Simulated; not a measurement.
Input (RI-MP2/def2-TZVPPD): A basis named .json is the Basis Set Exchange file of that set.

Input:
```yaml
crystal:
  periodic: [false, false, false]
  atoms:
    - {symbol: Li, position_ang: [0.00000000, 0.00000000, 0.00000000]}
basis:
  gaussian:
    orbitals: def2-TZVPPD.json
    fitting: {mean_field: def2-universal-jkfit, correlation: def2-TZVPPD-RIFIT.json}
total_charge: 1
magnetization: {spin_polarized: false}
correlation: {method: mp2, electrons: outside_noble_gas}
scf: {lower_state_search: full}
```

Output:

```
Functional definition: HF
integrals: 0.00 GiB planned
51 factors; integrals over basis functions are off by at most 2.9e0 eV
58 factors; integrals over basis functions are off by at most 6.8e-1 eV
mean field: 0.04 GiB planned
mean field evaluation 1: about -196.9118 eV, gradient 2.2e-2 eV
mean field evaluation 2: about -196.9118 eV, gradient 9.9e-7 eV
mean field -196.91177465 eV, -7.2363742467 hartree, gradient 9.9e-7 eV, S^2 0.000000; 0 other end points of the search recorded, 0 dependent functions left out
1 core orbitals not correlated
reference -196.91177465 eV, -7.2363742467 hartree; 0, 0 occupied and 21, 21 virtual orbitals, 58 factors
Total energy: -196.91177465 eV, -7.2363742467 hartree
```
